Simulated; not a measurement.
C3H5FOSi, SMILES `C/C(F)=C1\O[SiH2]1` at its PBE0-D4/def2-TZVP geometry, where that method's forces vanish. Charge 0, multiplicity 1.

```xyz
11

C    -0.9938    0.3272   -1.6086
C     0.2652    0.1797   -0.8504
F     1.3808    0.3434   -1.5901
C     0.3984   -0.0872    0.4341
O    -0.6275   -0.2961    1.3938
Si    0.9036   -0.4282    2.0889
H    -1.0443   -0.4073   -2.4178
H    -1.0584    1.3227   -2.0577
H    -1.8448    0.1819   -0.9439
H     1.3205   -1.7763    2.5238
H     1.3002    0.6401    3.0279
```

Problem. What forces (eV/Å) does r2SCAN-D4/def2-TZVPP give on these atoms? (Estimate.)

Solution. The calculation gave: 
```
C1  -0.052  0.008 -0.040
C2  -0.337  0.001 -0.019
F3   0.300  0.047 -0.212
C4   0.372 -0.011  0.069
O5  -0.434 -0.040  0.173
Si6  0.179 -0.010  0.054
H7  -0.005  0.012 -0.002
H8  -0.005 -0.011 -0.007
H9   0.015  0.003 -0.012
H10 -0.017  0.019  0.002
H11 -0.017 -0.018 -0.006
```

Wall times of runs on this molecule (11 atoms): PBE0-D4/def2-TZVPP single point, 3.2 s; r2SCAN-D4/def2-TZVPP single point, 5.5 s; PBE0-D4/def2-TZVP relaxation, 37 s. They ran on 4 threads of Arm Neoverse V1. The hosts were shared, so the times are rough. The program was a development build.
